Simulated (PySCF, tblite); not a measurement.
Isomers of C6H14SSi. Computed with GFN2-xTB (tblite): harmonic, unscaled wavenumbers at the GFN2-xTB geometry, gas phase. Errors from tens to a few hundred cm⁻¹ against measured bands are possible. Modes of hydrogen on silicon can be 10 to 20 % off. One conformer each.

Electronic energies: PBE0/pcSseg-1 single points on the GFN2-xTB geometries (PySCF, gas phase).

```csv
SMILES,"electronic energy, lowest = 0 (kJ/mol)"
CC(C)S[C@@H]1C[Si@H]1C,124.9
C=C[SiH2][C@H](C)SCC,130.9
CC/C=C\[SiH2]CSC,121.6
C/C=C/C[SiH2]SCC,37.4
C[C@]1([SiH3])CCCSC1,59.0
C=C(SC)[Si](C)(C)C,18.3
CCCS[SiH]1CCC1,22.4
C[SiH](C)SC1(C)CC1,0.0
```

How do GFN2-xTB zero-point energies change the relative energies?

```
                SMILES  ZPE (kJ/mol)  of it from modes above 1550 cm⁻¹  electronic (kJ/mol)  with ZPE, lowest = 0 (kJ/mol)  lowest mode (cm⁻¹)  rings
    C[SiH](C)SC1(C)CC1         477.9                             250.4                  0.0                            0.0                  39      1
    C=C(SC)[Si](C)(C)C         474.0                             265.4                 18.3                           14.4                  24      0
        CCCS[SiH]1CCC1         487.4                             247.1                 22.4                           31.8                  21      1
      C/C=C/C[SiH2]SCC         472.9                             253.8                 37.4                           32.4                  21      0
  C[C@]1([SiH3])CCCSC1         477.1                             237.1                 59.0                           58.2                 118      1
      CC/C=C\[SiH2]CSC         468.7                             252.7                121.6                          112.3                  23      0
CC(C)S[C@@H]1C[Si@H]1C         477.2                             249.4                124.9                          124.2                  39      1
  C=C[SiH2][C@H](C)SCC         468.5                             253.6                130.9                          121.5                  21      0
```

The zero-point energies span 18.9 kJ/mol, from `C=C[SiH2][C@H](C)SCC` to `CCCS[SiH]1CCC1`. The lowest isomer stays, but the order above it changes.

And how do the electronic energies of GFN2-xTB itself compare?

`C[SiH](C)SC1(C)CC1` 46.4; `C=C(SC)[Si](C)(C)C` 189.1; `CCCS[SiH]1CCC1` 38.3; `C/C=C/C[SiH2]SCC` 38.2; `C[C@]1([SiH3])CCCSC1` 0.0; `CC/C=C\[SiH2]CSC` 156.6; `CC(C)S[C@@H]1C[Si@H]1C` 197.4; `C=C[SiH2][C@H](C)SCC` 171.7 kJ/mol, lowest = 0. Against the energies above, taken from the same isomer `C[SiH](C)SC1(C)CC1`, the largest difference is 124.4 kJ/mol.

What do entropy and thermal enthalpy add at 298.15 K and 1 bar (rigid rotor, harmonic oscillator, one conformer each)?

```csv
SMILES,point group,symmetry number,S (J/(mol K)),H − H(0) (kJ/mol),ZPE + H − H(0) − TS (kJ/mol)
C[SiH](C)SC1(C)CC1,C1,1,455.5,34.65,376.8
C[C@]1([SiH3])CCCSC1,C1,1,400.8,28.96,386.6
CC(C)S[C@@H]1C[Si@H]1C,C1,1,458.5,34.47,375.0
```

Not tabulated: `C=C(SC)[Si](C)(C)C` (lowest mode only 24 cm⁻¹); `CCCS[SiH]1CCC1` (lowest mode only 21 cm⁻¹); `C/C=C/C[SiH2]SCC` (lowest mode only 21 cm⁻¹); `CC/C=C\[SiH2]CSC` (lowest mode only 23 cm⁻¹); `C=C[SiH2][C@H](C)SCC` (lowest mode only 21 cm⁻¹).

Wall time of the runs with 22 atoms in the input: PBE0/pcSseg-1 NMR shielding in PySCF (8 runs), 45 s to 2.5 min each. They ran on one thread of various Arm Neoverse and Intel Xeon processors. Each time covers all that its run computed. The hosts were shared with other jobs, which can slow a run.
